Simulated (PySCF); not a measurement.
**AlAt at LDA**

Computed with LDA; basis Al def2-SVPD, At def2-SVPD with ECP60; scalar-relativistic core potentials; PySCF 2.14.

For AlAt, the state is ¹Σ⁺ (singlet), closed shell and the bond length is 2.637 Å. The harmonic wavenumber is 290 cm⁻¹. The force constant is 1.19 mdyn/Å. The rotational constant Be is 0.1014 cm⁻¹, the anharmonicity ωexe is 0.844 cm⁻¹ and the vibration–rotation constant αe is 0.000438 cm⁻¹. The well depth De to Al + At is 4.28 eV, the dissociation energy D0 is 4.26 eV and the HOMO–LUMO gap is 3.13 eV. The bond order (Mayer) is 1.24 and the dipole moment (positive dipole means Al(−)At(+)) is -1.62 D.

Spin–orbit coupling is left out, which matters for elements this heavy, above all for dissociation energies.
